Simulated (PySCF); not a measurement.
Calculation: ωB97X-D3(BJ)/def2-TZVP // B3LYP-D3(BJ)/def2-TZVP (PySCF).

```python
import json, numpy as np
from pyscf import gto, dft
from fastk import lowrank_exchange
atoms = """
C     -0.573438    -0.015283    -0.005138
S      0.981043    -0.739503     0.049203
H     -0.703244     1.051943    -0.061754
H     -1.421601    -0.679626     0.021644
H      1.717241     0.382470    -0.003954
"""
def scf(charge, spin, dm0=None):
    mol = gto.M(atom=atoms, basis='def2-tzvp', ecp={}, charge=charge, spin=spin, verbose=4, max_memory=5040)
    mf = dft.KS(mol, xc='wb97x-d3bj').density_fit(auxbasis="def2-universal-jkfit")
    mf.grids.level = 3
    mf.conv_tol = 1e-8
    mf.max_cycle = 60
    mf.kernel(dm0)
    if not mf.converged:
        mf = mf.newton().run(mf.mo_coeff, mf.mo_occ).undo_soscf()
    return mf
mf = scf(0, 1)
lowrank_exchange(mf)  # same exchange matrices as the stock routine, built faster for response steps
mo, _, stable, _ = mf.stability(return_status=True)
if not stable:
    mf.kernel(mf.make_rdm1(mo, mf.mo_occ))
e, occ = np.ravel(mf.mo_energy), np.ravel(mf.mo_occ)
ev = 27.211386245988
occupied, empty = np.sort(e[occ > 0]) * ev, np.sort(e[occ == 0]) * ev
print("highest occupied levels (eV):", np.round(occupied[-6:], 3))
print("lowest empty levels (eV):", np.round(empty[:6], 3))
res = dict(converged=bool(mf.converged), energy=mf.e_tot, dispersion=float(mf.get_dispersion()) if mf.do_disp() else 0.0, nlc=bool(mf.do_nlc()), nao=mf.mol.nao, cycles=mf.cycles,
           occupied=occupied[-8:].tolist(), empty=empty[:8].tolist(), dipole=mf.dip_moment().tolist(), s2=float(mf.spin_square()[0]),
           mulliken=mf.mulliken_pop(verbose=3)[1].tolist(), meta_lowdin=mf.mulliken_meta(verbose=3)[1].tolist())
res["spin_pop"] = mf.mulliken_spin_pop(verbose=3)[1].tolist()
json.dump(res, open("result.json", "w"))
```

Output (fastk is a local helper that only speeds up exchange builds; the second block of atomic charges is the meta-Löwdin one):

```
nuclear repulsion = 50.7886115234886
number of shells = 36
number of NR pGTOs = 133
number of NR cGTOs = 86
basis = def2-tzvp
ecp = {}

******** <class 'pyscf.df.df_jk.DFUKS'> ********
method = DFUKS
initial guess = minao
damping factor = 0
level_shift factor = 0
DIIS = <class 'pyscf.scf.diis.CDIIS'>
diis_start_cycle = 1
diis_space = 8
diis_damp = 0
SCF conv_tol = 1e-08
SCF conv_tol_grad = None
SCF max_cycles = 60
direct_scf = False
number electrons alpha = 13  beta = 12
XC library pyscf.dft.libxc version 7.1.2
    S. Lehtola, C. Steigemann, M. J. T. Oliveira, and M. A. L. Marques,  SoftwareX 7, 1–5 (2018)
XC functionals = wb97x-d3bj
    N. Mardirossian and M. Head-Gordon,  Phys. Chem. Chem. Phys. 16, 9904–9924 (2014)
radial grids:
    Treutler-Ahlrichs [JCP 102, 346 (1995); DOI:10.1063/1.469408] (M4) radial grids

becke partition: Becke, JCP 88, 2547 (1988); DOI:10.1063/1.454033
grids dens level: 3
symmetrized grids: False
small_rho_cutoff = 0
tot grids = 62424
******** <class 'pyscf.df.df.DF'> ********
auxbasis = def2-universal-jkfit
Create RSH-DF object <pyscf.df.df.DF object at 0x5ee732f8990> for omega=0.3
******** <class 'pyscf.df.df.DF'> ********
auxbasis = auxmol.basis = def2-universal-jkfit
Calc dispersion correction with DFTD3.
Parameters: xc=wb97x, version=d3bj, atm=False
init E= -438.118637702504
  alpha nocc = 13  HOMO = -0.127807850710035  LUMO = 0.0253482893024994
  beta  nocc = 12  HOMO = -0.378753706302557  LUMO = -0.127807850710035

WARN: HOMO -0.127807850710035 >= LUMO -0.127807850710035

cycle= 1 E= -438.08718439427  delta_E= 0.0315  |g|= 0.128  |ddm|= 1.15
  alpha nocc = 13  HOMO = -0.275049759613022  LUMO = 0.0814672750963581
  beta  nocc = 12  HOMO = -0.39008886574657  LUMO = 0.0193265426443041
  HOMO = -0.275049759613  LUMO = 0.0193265426443  gap/eV = 8.01039
cycle= 2 E= -438.098928853664  delta_E= -0.0117  |g|= 0.0501  |ddm|= 0.14
  alpha nocc = 13  HOMO = -0.276419724314419  LUMO = 0.0878927349517618
  beta  nocc = 12  HOMO = -0.392678591687616  LUMO = 0.023721313883037
  HOMO = -0.276419724314  LUMO = 0.023721313883  gap/eV = 8.16725
cycle= 3 E= -438.100440451247  delta_E= -0.00151  |g|= 0.0167  |ddm|= 0.045
  alpha nocc = 13  HOMO = -0.278375673997267  LUMO = 0.0899840461037158
  beta  nocc = 12  HOMO = -0.390795722167908  LUMO = 0.0240283097988474
  HOMO = -0.278375673997  LUMO = 0.0240283097988  gap/eV = 8.22883
cycle= 4 E= -438.1006791314  delta_E= -0.000239  |g|= 0.00656  |ddm|= 0.0191
  alpha nocc = 13  HOMO = -0.278008485799639  LUMO = 0.0899402154121418
  beta  nocc = 12  HOMO = -0.390984858294772  LUMO = 0.0259368307481189
  HOMO = -0.2780084858  LUMO = 0.0259368307481  gap/eV = 8.27077
cycle= 5 E= -438.100726772173  delta_E= -4.76e-05  |g|= 0.0029  |ddm|= 0.0084
  alpha nocc = 13  HOMO = -0.278640794301037  LUMO = 0.0899989590970875
  beta  nocc = 12  HOMO = -0.391037307448201  LUMO = 0.0257596828467577
  HOMO = -0.278640794301  LUMO = 0.0257596828468  gap/eV = 8.28316
cycle= 6 E= -438.100738852276  delta_E= -1.21e-05  |g|= 0.00109  |ddm|= 0.00438
  alpha nocc = 13  HOMO = -0.278611157864859  LUMO = 0.0900339735286089
  beta  nocc = 12  HOMO = -0.390949399029427  LUMO = 0.0260644558953054
  HOMO = -0.278611157865  LUMO = 0.0260644558953  gap/eV = 8.29065
cycle= 7 E= -438.100742336038  delta_E= -3.48e-06  |g|= 0.000509  |ddm|= 0.00261
  alpha nocc = 13  HOMO = -0.278728619274556  LUMO = 0.0900453493721933
  beta  nocc = 12  HOMO = -0.391047946937423  LUMO = 0.0260366467165802
  HOMO = -0.278728619275  LUMO = 0.0260366467166  gap/eV = 8.29309
cycle= 8 E= -438.100743033977  delta_E= -6.98e-07  |g|= 0.000162  |ddm|= 0.00137
  alpha nocc = 13  HOMO = -0.278698415060102  LUMO = 0.0900746794031058
  beta  nocc = 12  HOMO = -0.391005356101342  LUMO = 0.0260750168526833
  HOMO = -0.27869841506  LUMO = 0.0260750168527  gap/eV = 8.29331
cycle= 9 E= -438.10074310042  delta_E= -6.64e-08  |g|= 4.73e-05  |ddm|= 0.000456
  alpha nocc = 13  HOMO = -0.278708289918502  LUMO = 0.0900688692006213
  beta  nocc = 12  HOMO = -0.391017213929203  LUMO = 0.026067469482836
  HOMO = -0.278708289919  LUMO = 0.0260674694828  gap/eV = 8.29337
cycle= 10 E= -438.100743105313  delta_E= -4.89e-09  |g|= 1.35e-05  |ddm|= 0.000105
  alpha nocc = 13  HOMO = -0.278707266190246  LUMO = 0.090070280995949
  beta  nocc = 12  HOMO = -0.39101578435508  LUMO = 0.0260682221228272
  HOMO = -0.27870726619  LUMO = 0.0260682221228  gap/eV = 8.29336
Extra cycle  E= -438.100743105635  delta_E= -3.23e-10  |g|= 6.75e-06  |ddm|= 2.33e-05
converged SCF energy = -438.100743105635  <S^2> = 0.75596927  2S+1 = 2.0059604
uhf_internal: lowest eigs of H = [0.27902281 0.35257857 0.37224971]
<class 'pyscf.df.df_jk.DFUKS'> wavefunction is stable in the internal stability analysis
highest occupied levels (eV): [-14.007 -12.412 -12.207 -11.955 -10.64   -7.584]
lowest empty levels (eV): [0.709 2.366 2.451 3.618 3.821 4.848]
Calc dispersion correction with DFTD3.
Parameters: xc=wb97x, version=d3bj, atm=False
Dipole moment(X, Y, Z, Debye):  0.05186,  0.94842, -0.04905
 ** Mulliken atomic charges   ( Nelec_alpha | Nelec_beta ) **
charge of  0C =     -0.35689  (     3.61261      2.74428 )
charge of  1S =     -0.07871  (     8.13469      7.94402 )
charge of  2H =      0.14566  (     0.41334      0.44101 )
charge of  3H =      0.14463  (     0.41394      0.44142 )
charge of  4H =      0.14531  (     0.42542      0.42927 )
 ** Mulliken pop alpha/beta on meta-lowdin orthogonal AOs **
 ** Mulliken atomic charges   ( Nelec_alpha | Nelec_beta ) **
charge of  0C =     -0.44557  (     3.65901      2.78656 )
charge of  1S =      0.08459  (     8.04613      7.86928 )
charge of  2H =      0.13290  (     0.42205      0.44504 )
charge of  3H =      0.13736  (     0.42004      0.44260 )
charge of  4H =      0.09071  (     0.45277      0.45652 )
 ** Mulliken Spin Density (per atom)  **
spin density of  0 C =      0.86834
spin density of  1 S =      0.19067
spin density of  2 H =     -0.02767
spin density of  3 H =     -0.02748
spin density of  4 H =     -0.00385
```

Cost: around 40 core-seconds (rough).
